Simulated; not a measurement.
Basis sets compared for MoN(NMe2)3 (C6H18MoN4). Total charge 0; singlet. Geometry PBE-D4/def2-SVP. The program on 2 threads of AMD EPYC 7R13 on a shared host and a share (18 GiB) of an NVIDIA H100 80GB HBM3; times are rough, and most runs start from earlier orbitals.

Cartesian coordinates in Å:
```
Mo 0.4479 0.5019 0.2192
N 1.4922 1.6754 0.7347
N -0.3968 -0.2193 1.8630
C -1.3818 -1.2897 1.7950
C -0.1542 0.2039 3.2337
H -1.0507 -2.1905 2.3661
H -1.5627 -1.6132 0.7477
H -2.3654 -0.9722 2.2178
H 0.5972 1.0140 3.2594
H -1.0917 0.5754 3.7140
H 0.2174 -0.6439 3.8587
N 1.5679 -0.8339 -0.7284
C 0.9757 -2.0210 -1.3286
C 3.0099 -0.7947 -0.9215
H 1.1646 -2.0635 -2.4284
H -0.1254 -2.0468 -1.1833
H 1.3901 -2.9579 -0.8842
H 3.4361 0.1142 -0.4591
H 3.5032 -1.6875 -0.4662
H 3.2729 -0.7964 -2.0070
N -0.8426 1.4208 -0.9751
C -0.8664 2.8338 -1.3226
C -1.9218 0.6877 -1.6228
H -0.7619 2.9814 -2.4248
H -0.0413 3.3685 -0.8178
H -1.8320 3.3074 -1.0214
H -1.9045 -0.3897 -1.3522
H -2.9234 1.0858 -1.3300
H -1.8526 0.7502 -2.7358
```

In the def2 sets Mo takes a core potential; there is no spin–orbit coupling. Single mean-field runs in def2-TZVP are fitted with def2-universal-jkfit. The restricted singlet is unstable towards broken spin symmetry in Hartree–Fock (as tested in another run); at PBE-D4/def2-SVP, PBE0-D4/def2-SVP, PBE0-D4/def2-TZVP this wasn't settled.

Binding counts from free atoms (Mo septet, N quartet, C triplet, H doublet) in the same basis, without a counterpoise term.

```
           level  functions  energy (Eh)  HOMO (eV)  LUMO (eV)  binding per atom (eV)  wall time
 PBE-D4/def2-SVP        261    -525.8866      -4.60      -1.37                   4.16        5 s
PBE0-D4/def2-SVP        261    -525.8661      -5.75      -0.64                   4.03      8.6 s
```

**Question.** Estimate the rows for PBE-D4/def2-TZVP, PBE0-D4/def2-TZVP (with forces).

**Answer.** 
```json
{"level": "PBE-D4/def2-TZVP", "functions": "458", "energy (Eh)": "-526.4100", "HOMO (eV)": "-4.70", "LUMO (eV)": "-1.51", "binding per atom (eV)": "4.12", "wall time": "4.9 s"}
{"level": "PBE0-D4/def2-TZVP (with forces)", "functions": "458", "energy (Eh)": "-526.3804", "HOMO (eV)": "-5.81", "LUMO (eV)": "-0.76", "binding per atom (eV)": "3.99", "wall time": "8.5 s"}
```
